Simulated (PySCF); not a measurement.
C3H11GeN.
Z-matrix (Å and degrees, GFN2-xTB geometry), rows numbered from 1:
```
C 
C   1  1.5228
C   2  1.5226  1  110.78
Ge  2  2.0118  1  110.90  3   123.25
N   4  1.8172  2  116.98  1    60.31
H   1  1.0900  2  110.90  3   177.50
H   1  1.0897  2  110.84  3    57.31
H   1  1.0896  2  110.31  3   -62.53
H   2  1.0960  1  108.42  3  -118.62
H   3  1.0898  2  110.63  1   -59.06
H   3  1.0888  2  110.65  1  -179.35
H   3  1.0886  2  110.40  1    60.83
H   4  1.5052  2  110.99  1   -59.00
H   4  1.5061  2  110.94  1   179.83
H   5  1.0107  4  116.21  2    63.09
H   5  1.0106  4  116.20  2   -65.74
```

A PySCF run (density fitting, gas phase, GFN2-xTB geometry) gave HOMO -6.81 eV, LUMO 0.92 eV, dipole 1.64 D and E = -2251.983 Eh.

Question: Which of these levels was it?
A. CAM-B3LYP/def2-SVPD
B. KT2/def2-SVP
C. PBE0/pcSseg-1

Answer: C. It is PBE0/pcSseg-1. All candidates on this geometry:

```tsv
level and settings	kind	basis functions	SCF cycles	E (Eh)	HOMO (eV)	LUMO (eV)	dipole (D)
KT2/def2-SVP, start guess sap	GGA	143	14	-2263.7888	-5.37	0.11	1.56
PBE0/pcSseg-1	global hybrid	164	12	-2251.9825	-6.81	0.92	1.64
CAM-B3LYP/def2-SVPD	range-separated hybrid	206	11	-2252.3430	-8.25	1.02	1.66
```

The nearest other candidate, by the summed differences of HOMO and LUMO, is CAM-B3LYP/def2-SVPD: its HOMO differs by -1.44 eV and its LUMO by +0.10 eV. Cycle counts include a coarse-grid stage where the run had one. KT2 was designed for NMR shieldings or shifts; total energies of different functionals aren't comparable.

Wall time of the runs with 16 atoms in the input: PBE0/pcSseg-1 NMR shielding, 20 s on one thread of Arm Neoverse V2; KT2/def2-SVP indirect spin-spin coupling, 24 s on one thread of Intel Xeon Platinum 8488C; TDDFT CAM-B3LYP/def2-SVPD, 44 s on one thread of Arm Neoverse V2. The times give a sense of scale, and aren't a controlled comparison. The hosts were shared with other jobs.
